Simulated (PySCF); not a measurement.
Choosing a molecule for a target property.

Species are written as SMILES; each is one conformer at its optimised geometry, gas phase, non-relativistic unless stated; the electronic structure was computed with PySCF and density fitting.

The conformers computed, where there is a choice (atom-mapped SMILES and torsion angles):
- `[CH3:1][CH2:2][CH2:3][n:4]1[n:5][cH:6][p:7][c:8]1[CH3:9]`: C1–C2–C3–N4 64°, C2–C3–N4–N5 -95°
- `[CH2:1]=[N:2][c:3]1[n:4][cH:5][cH:6][nH:7]1`: C1–N2–C3–N4 0°
- `[CH2:1]=[CH:2][C:3](=[CH2:4])[CH2:5][C:6]([F:7])([F:8])[F:9]`: C1–C2–C3–C4 179°, C2–C3–C5–C6 -86°, C3–C5–C6–F7 -176°
- `[CH3:1][N:2]([CH3:3])/[CH:4]=[P:5]/[CH2:6][CH2:7][C:8]#[N:9]`: C1–N2–C4–P5 162°, C4–P5–C6–C7 -82°, P5–C6–C7–C8 -179°
- `[CH:1]#[C:2][C@@H:3]([F:4])[C+:5]([CH2:6][F:7])[C:8](=[CH2:9])[F:10]`: C2–C3–C5–C6 -99°, C3–C5–C6–F7 168°, C3–C5–C8–C9 179°

The conformers of `CC[SiH]1OCCO1` and `C[C@H](S)CCOCF` aren't listed.

Problem. Wanted: smallest rotational constant between 0.9 GHz and 1.4 GHz (GFN2-xTB) and dipole moment below 5 D (PBE0/pcSseg-1), at GFN2-xTB geometries. Which candidate meets both?
A. `CN(C)/C=P/CCC#N`
B. `C=Nc1ncc[nH]1`
C. `FC(F)(CC(C=C)=C)F`
D. `Cc1pcnn1CCC`

Solution. C. Computed values:
```csv
species,smallest rotational constant,dipole moment
CN(C)/C=P/CCC#N,0.481 GHz,6.52 D
Cc1pcnn1CCC,0.851 GHz,3.22 D
FC(F)(CC(C=C)=C)F,1.013 GHz,2.21 D
C=Nc1ncc[nH]1,1.771 GHz,2.01 D
```

Problem. Wanted: HOMO energy below -7 eV (PBE0/pcSseg-1) and HOMO–LUMO gap above 7 eV (PBE0/pcSseg-1), at GFN2-xTB geometries. Which candidate meets both?
A. `CN(C)/C=P/CCC#N`
B. `C1O[SiH](OC1)CC`
C. `C#C[C@@H](F)[C+](CF)C(=C)F`
D. `C=CC(=C)CC(F)(F)F`
E. `C=Nc1ncc[nH]1`
F. `n1(ncpc1C)CCC`
G. `O(CC[C@@H](S)C)CF`

Solution. B. Computed values:
```csv
species,HOMO energy,HOMO–LUMO gap
C#C[C@@H](F)[C+](CF)C(=C)F,-13.26 eV,3.96 eV
C1O[SiH](OC1)CC,-7.79 eV,8.97 eV
C=CC(=C)CC(F)(F)F,-7.09 eV,5.95 eV
O(CC[C@@H](S)C)CF,-6.89 eV,7.47 eV
n1(ncpc1C)CCC,-6.62 eV,6.33 eV
C=Nc1ncc[nH]1,-6.45 eV,5.22 eV
CN(C)/C=P/CCC#N,-5.85 eV,4.99 eV
```

Time and hardware: 7 timed runs behind this (PBE0/pcSseg-1 NMR shielding; inputs of 12 to 20 atoms) took 16 to 51 s of wall time each (median 36 s), on one thread of Arm Neoverse V1 or Arm Neoverse V2 (where recorded). Some hosts were shared, so the times are rough.
